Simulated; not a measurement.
Reaction: CH5OSi (SMILES [CH2]O[SiH3], doublet) → CH5OSi (SMILES C([SiH2])O, doublet)
Each species at its own B3LYP-D3(BJ)/def2-TZVP minimum, one conformer.

Total energies in hartree. Open shells are spin-unrestricted; no spin-orbit coupling. Cores are frozen in correlated methods. No relativity.

```csv
species,HF/cc-pV(T+d)Z,CCSD(T)/cc-pV(T+d)Z,HF/cc-pV(Q+d)Z,CCSD(T)/cc-pV(Q+d)Z,CCSD(T)/cc-pV(D+d)Z,CCSDT(Q)/cc-pV(D+d)Z
"1: CH5OSi (SMILES [CH2]O[SiH3], doublet)",-404.61498,-405.17915,-404.62828,-405.22737,-405.01479,-405.01657
"2: CH5OSi (SMILES OC[SiH2], doublet)",-404.57351,-405.14988,-404.58605,-405.19773,-404.98920,-404.99108
```

Work out the isomerisation energy (electronic) in kJ/mol: take Hartree-Fock from cc-pV(Q+d)Z, extrapolate the CCSD(T) correlation energy as X^-3 (X = 3, 4), and add CCSDT(Q) - CCSD(T) in cc-pV(D+d)Z. 1 hartree = 2625.5 kJ/mol.


Species 1: correlation (64·(-0.59909) - 27·(-0.56417))/37 = -0.62457; step -0.00178; E1 = -404.62828 + (-0.62457) + (-0.00178) = -405.25463
Species 2: correlation (64·(-0.61168) - 27·(-0.57637))/37 = -0.63745; step -0.00188; E2 = -404.58605 + (-0.63745) + (-0.00188) = -405.22538
-1·E1 +1·E2 = 0.02925 hartree = 76.8 kJ/mol.
